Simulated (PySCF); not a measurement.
Al(H)3(HNMe2) (C₂H₁₀AlN), SMILES N(C)C.[AlH3] (of its parts, which are bonded in the computed structure), neutral, multiplicity 1.

Geometry: PBE0-D3(BJ)/def2-SVP. The structure was generated by enumeration; whether it is a known compound was not checked.

Two levels are set side by side: PBE/def2-TZVP (PySCF) and r2SCAN/def2-TZVP (PySCF). Same geometry, gas phase. Differences are taken from unrounded values.

| quantity | PBE |
|---|---|
| orbital gap (eV) | 5.42 |
| highest occupied level (eV) | -6.11 |
| lowest empty level (eV) | -0.69 |
| dipole moment (D) | 5.22 |
| mean polarisability (bohr³) | 67.7 |

These are the PBE values. What does r2SCAN give? (An estimate is asked for; the answer gives what the named calculation found.)


```json
[
 {"quantity": "orbital gap (eV)", "r2SCAN": "6.26", "PBE minus r2SCAN": "-0.84"},
 {"quantity": "highest occupied level (eV)", "r2SCAN": "-6.42", "PBE minus r2SCAN": "0.31"},
 {"quantity": "lowest empty level (eV)", "r2SCAN": "-0.16", "PBE minus r2SCAN": "-0.53"},
 {"quantity": "dipole moment (D)", "r2SCAN": "5.32", "PBE minus r2SCAN": "-0.10"},
 {"quantity": "mean polarisability (bohr³)", "r2SCAN": "65.5", "PBE minus r2SCAN": "2.2"}
]
```

Rough cost on one machine, each run with all the roots and properties that it gave: r2SCAN against PBE about 4 times.
